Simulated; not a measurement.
Polarisability of the actinium ion Ac3+, [Rn], at imaginary frequency. All-electron calculation, scalar-relativistic Kohn-Sham, PBE, spin-polarised, spherical densities, finite nucleus; Fermi nuclear charge, rms radius 5.6697 fm. Program: a radial shooting solver on a logarithmic mesh with Libxc functionals. Response by self-consistent Sternheimer equations with the Hartree and adiabatic LDA kernel, the relativistic mass of each level held fixed and spin-orbit coupling left out.

| w (hartree) | alpha1(iw) (bohr^3) | alpha2(iw) (bohr^5) |
|---|---|---|
| 0.00266 | 10.05 | 42.50 |
| 0.0143 | 10.04 | 42.50 |
| 0.0360 | 10.03 | 42.45 |
| 0.0697 | 9.992 | 42.30 |
| 0.118 | 9.893 | 41.93 |
| 0.186 | 9.675 | 41.11 |
| 0.280 | 9.245 | 39.48 |
| 0.413 | 8.472 | 36.54 |
| 0.605 | 7.240 | 31.77 |
| 0.892 | 5.582 | 25.11 |
| 1.35 | 3.788 | 17.37 |
| 2.12 | 2.245 | 10.08 |
| 3.59 | 1.138 | 4.659 |
| 6.94 | 0.4381 | 1.566 |
| 17.5 | 0.1030 | 0.2918 |

Static values: alpha1 = 10.05 bohr^3 (1.489 angstrom^3; uncoupled 17.06), alpha2 = 42.51 bohr^5, alpha3 = 328.1 bohr^7. C6 = 79.77, C8 = 1732, triple-dipole C9 = 571.7 atomic units. One-pole (London) frequency 4 C6 / (3 alpha1^2) = 1.054 hartree, against 1.516 for minus the highest occupied eigenvalue.

The calculation behind this took 1.6 s of wall time on one thread (processor not recorded).
